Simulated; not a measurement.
## Worked example: C5H12 + CH4S2Zn → C4H10S + C2H6SZn

Gas-phase species: C5H12 (isopentane) `CCC(C)C`, singlet; CH4S2Zn `C[S][Zn][SH]`, singlet; C4H10S `CC(C)CS`, singlet; C2H6SZn `C[S][Zn][CH3]`, singlet. The partners trade CH3 for SH: C–CH3 and Zn–SH bonds give way to C–SH and Zn–CH3.

Shapes, held fixed at every level: PBE0-D4/def2-TZVP. Flexible molecules stand in one conformer, not always the lowest. Programs: an electronic-structure code. Electronic energies: no zero-point or thermal term.

At wB97M-V/def2-TZVPP; 1 Eh = 2625.50 kJ/mol:

```
species   energy (Eh)
  C5H12   -197.711348
CH4S2Zn  -2616.232067
 C4H10S   -556.591589
C2H6SZn  -2257.308067
```

Work out ΔE of the reaction at this level.


1. Products less reactants: (-556.591589) + (-2257.308067) − [(-197.711348) + (-2616.232067)] = 0.043759 Eh = +114.9 kJ/mol.

Other levels give +110.0 (PBE-D4/def2-TZVPP) to +137.3 kJ/mol (HF/def2-TZVPP). No measured value is set beside it here. Relativity is left out for Zn.

Cost: 29 timed runs behind this (inputs of 8 to 17 atoms) took 2.1 s to 16 min of wall time each (median 10 s), on 2 to 4 threads of various AMD EPYC and Arm Neoverse processors (where recorded), plus one NVIDIA H100 GPU for 7 of the runs. Some hosts and some GPUs were shared, and the program was a development build.
